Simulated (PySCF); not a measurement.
The aim was a calculation of F₃Ga, triplet, at a GFN2-xTB geometry (such geometries of metal compounds can be far from the true shape) (a higher spin typed on purpose: for a closed-shell molecule this is an excited state) with PBE0/6-31G run with PySCF.

PySCF was given this input:
```python
from pyscf import gto, scf, dft

mol = gto.Mole()
mol.atom = '''
    Ga   -0.04215354   -0.27733419    0.26312251
    F    -1.87966765   -0.45010959   -0.39611993
    F     0.09938708    1.36647382   -0.78632843
    F     1.92547612    0.03889799    0.27613747
'''
mol.basis = '6-31g'
mol.spin = 2
mol.verbose = 3
mol.build()

mf = dft.UKS(mol)
mf.xc = '0.25*HF + PBE, PBE'
mf.kernel()
```

It wrote (shortened):

```
converged SCF energy = -2249.36891197087  <S^2> = 2.0123529  2S+1 = 3.008224
```

Task: Why isn't this the intended calculation, and what should change?

Result: The exchange weights add up to more than one. The run ends without an error, but with the wrong result: -2249.36891 Eh against -2223.38043 Eh for the correct input (-25.99 Eh). Signs: functional in use 0.25*HF + PBE, PBE in place of pbe0. Mend: '0.25*HF + 0.75*PBE, PBE'.
```diff
 mf = dft.UKS(mol)
-mf.xc = '0.25*HF + PBE, PBE'
+mf.xc = 'pbe0'
 mf.kernel()
```
